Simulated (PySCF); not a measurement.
## Assigning NMR signals

Molfile (atoms numbered from 1):
```
C4H2F4O2
     RDKit          3D

 12 12  0  0  0  0  0  0  0  0999 V2000
    0.8792   -1.6238   -0.3058 O   0  0  0  0  0  0  0  0  0  0  0  0
    0.6414   -0.4934   -0.0064 C   0  0  0  0  0  0  0  0  0  0  0  0
    1.7567    0.5958    0.0270 C   0  0  0  0  0  0  0  0  0  0  0  0
    1.4792    1.5811   -0.8354 F   0  0  0  0  0  0  0  0  0  0  0  0
    2.9292    0.0768   -0.3211 F   0  0  0  0  0  0  0  0  0  0  0  0
    1.8907    1.1339    1.2384 F   0  0  0  0  0  0  0  0  0  0  0  0
   -0.7259    0.0161    0.3272 C   0  0  1  0  0  0  0  0  0  0  0  0
   -0.7672    1.3222    0.6781 F   0  0  0  0  0  0  0  0  0  0  0  0
   -1.9249   -0.5477   -0.3287 C   0  0  0  0  0  0  0  0  0  0  0  0
   -1.5853   -0.8061    1.0031 O   0  0  0  0  0  0  0  0  0  0  0  0
   -2.7649    0.1192   -0.4837 H   0  0  0  0  0  0  0  0  0  0  0  0
   -1.8070   -1.3747   -1.0187 H   0  0  0  0  0  0  0  0  0  0  0  0
  1  2  2  0
  2  3  1  0
  3  4  1  0
  3  5  1  0
  3  6  1  0
  2  7  1  0
  7  8  1  1
  7  9  1  0
  9 10  1  0
 10  7  1  0
  9 11  1  0
  9 12  1  0
M  END
```

Method: NMR shieldings at PBE0/pcSseg-1/GIAO, coordinates at the GFN2-xTB level, in PySCF (equivalent nuclei averaged, in vacuum, one conformer, relativity neglected).

Shifts are taken against calculated references (same method and geometry level): 13C (186.93 ppm) and 1H (31.72 ppm) vs TMS.

Problem. Assign these signals to the numbered atoms. 13C{1H} NMR (computed): δ 194.6, 124.8, 91.4, 56.8.

Solution. 
194.6 → C2, ketone carbonyl carbon: the double bond to the heteroatom, with no lone-pair donor beside it, deshields it most
124.8 → C3, CF3 carbon: 3 electronegative neighbours deshield it
91.4 → C7, epoxide ring carbon: 2 electronegative neighbours deshield it
56.8 → C9, epoxide ring carbon

Problem. Assign these signals to the numbered atoms. 1H NMR (600 MHz, computed): δ 3.27 (m, 1H), 3.12 (m, 1H).

Solution. 
3.27 → H11, hydrogen on an epoxide ring carbon: its carbon carries O, an electronegative neighbour
3.12 → H12, hydrogen on an epoxide ring carbon

Splittings by 19F in the carbon and heteronuclear signals aren't shown, as no couplings were computed. Shifts are as computed. Against solution values, carbons near 30 ppm lie about +3 ppm off and those near 130 ppm about +5 ppm. Of 1211 compounds with measured shifts, 218 miss one by over three times the rms of a fit or turn the order of signals round; such compounds aren't used in these exercises. Multiplicities follow the n + 1 count of equivalent neighbours, as no J values were calculated; m marks all less simple cases, F and P coupling included.

Time and hardware: the PBE0/pcSseg-1 NMR shielding run behind this (12 atoms in its input) took 37 s of wall time on one thread (processor not recorded).
